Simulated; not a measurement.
Polarisability of the astatine ion At+, [Hg] 6p4, at imaginary frequency. Calculated with a radial shooting solver on a logarithmic mesh with Libxc functionals: scalar-relativistic Kohn-Sham, LDA (Slater exchange, VWN5 correlation), spin-polarised, spherical densities, finite nucleus; open shells are filled with parallel spins first (spin-orbit coupling, left out, can overturn this in heavy ions); Fermi nuclear charge, rms radius 5.5391 fm. Response by self-consistent Sternheimer equations with the Hartree and adiabatic LDA kernel, the relativistic mass of each level held fixed and spin-orbit coupling left out.

w (hartree)  alpha1(iw) (bohr^3)
0.00266                    24.36
0.0143                     24.33
0.0360                     24.22
0.0697                     23.84
0.118                      22.95
0.186                      21.21
0.280                      18.39
0.413                      14.66
0.605                      10.64
0.892                      7.061
1.35                       4.347
2.12                       2.470
3.59                       1.216
6.94                      0.4533
17.5                      0.1061

Static values: alpha1 = 24.36 bohr^3 (3.609 angstrom^3; uncoupled 39.43). C6 = 244.1, triple-dipole C9 = 4185 atomic units. One-pole (London) frequency 4 C6 / (3 alpha1^2) = 0.549 hartree, against 0.517 for minus the highest occupied eigenvalue.

Run time: the calculation behind this took 2.3 s of wall time on one thread (processor not recorded).
